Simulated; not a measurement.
OsCO tetrapyrazinoporphyrazine (C₂₅H₈N₁₆OOs), relaxed as a singlet with RKS r2SCAN-D4/def2-SVP, starting from the force-field geometry. Force threshold 0.03 eV/Å.

In the def2 sets Os takes a core potential; there is no spin–orbit coupling. Single mean-field runs in def2-SVP are fitted with def2-universal-jkfit.

Start:

```xyz
51

C     2.0146    1.3998    6.2314
C     1.9311    2.7621    5.8159
N     1.5625    3.0258    4.4928
C     1.2673    1.9863    3.6074
C     1.3288    0.6496    4.0269
N     1.7180    0.3638    5.3546
C     0.9778   -0.1866    2.9580
N     0.9319   -1.5828    2.9767
C     0.5695   -2.4030    1.9120
N     0.2342   -1.9690    0.5830
C    -0.0584   -3.1331   -0.1637
N    -0.4444   -3.1252   -1.5092
C    -0.6229   -1.9917   -2.3226
N    -0.4802   -0.6472   -1.9156
C    -0.7543    0.1745   -3.0458
N    -0.7156    1.5606   -3.0361
C    -0.3633    2.4252   -1.9634
N    -0.0054    1.9808   -0.6761
C     0.2609    3.1169    0.1179
N     0.6815    3.1031    1.4416
C     0.8697    1.9765    2.2578
N     0.7075    0.6430    1.8554
C     0.0690    4.2452   -0.7324
N     0.2238    5.6108   -0.4340
C    -0.0379    6.5487   -1.4569
C    -0.4503    6.1144   -2.7375
N    -0.5576    4.7333   -2.9876
C    -0.2994    3.8113   -1.9752
C    -1.0957   -0.6545   -4.1086
N    -1.4673   -0.3723   -5.4119
C    -1.7825   -1.4312   -6.3066
C    -1.7078   -2.7378   -5.8771
N    -1.3268   -3.0307   -4.5644
C    -1.0321   -1.9875   -3.6872
C     0.1405   -4.2506    0.6517
N     0.0192   -5.6416    0.3884
C     0.2605   -6.5731    1.3890
C     0.6816   -6.1073    2.6567
N     0.8030   -4.7570    2.9216
C     0.5371   -3.8278    1.9245
H     2.3026    1.1856    7.2513
H     2.1796    3.5352    6.4933
H     0.0738    7.6006   -1.2646
H    -0.6382    6.8292   -3.5141
H    -2.0763   -1.2057   -7.3249
H    -1.9325   -3.5414   -6.5371
H     0.1749   -7.6178    1.1764
H     0.8588   -6.8388    3.4428
Os   -0.3058    0.0277    0.0909
C    -2.0710    0.0642    0.6099
O    -3.1543    0.1394    0.9247
```

| step | energy (eV) | largest force component (eV/Å) | SCF passes |
| --- | --- | --- | --- |
| 1 | -54342.5412 | 5.653 | 29 |
| 2 | -54347.3034 | 2.392 | 30 |
| 3 | -54348.2087 | 1.693 | 30 |
| 4 | -54348.2524 | 0.237 | 25 |
| 5 | -54348.2625 | 0.027 | 24 |

Force components are those of the run's own axes.

End:

Cartesian coordinates in Å:
```
C 1.983 1.323 6.013
C 1.908 2.666 5.576
N 1.535 3.013 4.343
C 1.231 1.974 3.566
C 1.306 0.631 4.003
N 1.687 0.283 5.231
C 0.896 -0.211 2.881
N 0.850 -1.530 2.898
C 0.520 -2.307 1.884
N 0.127 -1.917 0.618
C -0.116 -3.017 -0.185
N -0.487 -3.021 -1.451
C -0.668 -1.956 -2.208
N -0.545 -0.629 -1.839
C -0.790 0.208 -2.912
N -0.742 1.526 -2.930
C -0.415 2.303 -1.916
N -0.089 1.916 -0.630
C 0.221 3.012 0.153
N 0.594 3.016 1.418
C 0.774 1.952 2.177
N 0.583 0.628 1.828
C 0.069 4.202 -0.684
N 0.245 5.485 -0.374
C 0.005 6.318 -1.390
C -0.389 5.878 -2.674
N -0.557 4.591 -2.986
C -0.326 3.762 -1.969
C -1.111 -0.639 -4.060
N -1.429 -0.293 -5.306
C -1.678 -1.336 -6.102
C -1.602 -2.678 -5.665
N -1.275 -3.023 -4.418
C -1.036 -1.982 -3.623
C 0.121 -4.210 0.627
N 0.008 -5.495 0.298
C 0.293 -6.329 1.301
C 0.686 -5.889 2.585
N 0.808 -4.600 2.910
C 0.516 -3.769 1.912
H 2.297 1.102 7.040
H 2.165 3.479 6.266
H 0.126 7.390 -1.194
H -0.572 6.612 -3.468
H -1.952 -1.117 -7.141
H -1.818 -3.493 -6.367
H 0.211 -7.403 1.095
H 0.908 -6.624 3.369
Os -0.167 0.007 0.049
C -1.898 0.074 0.560
O -3.012 0.116 0.889
```

By distances, no bond broke or formed. The bond that changes most is N16–C17, from 1.42 to 1.32 Å (atoms count from 1).

No frequencies were taken in this run, so the end may be a saddle point.

It took 35 s on 2 threads of AMD EPYC 7R13 on a shared host and a share (18 GiB) of an NVIDIA H100 80GB HBM3, peak host memory 1.2 GiB.
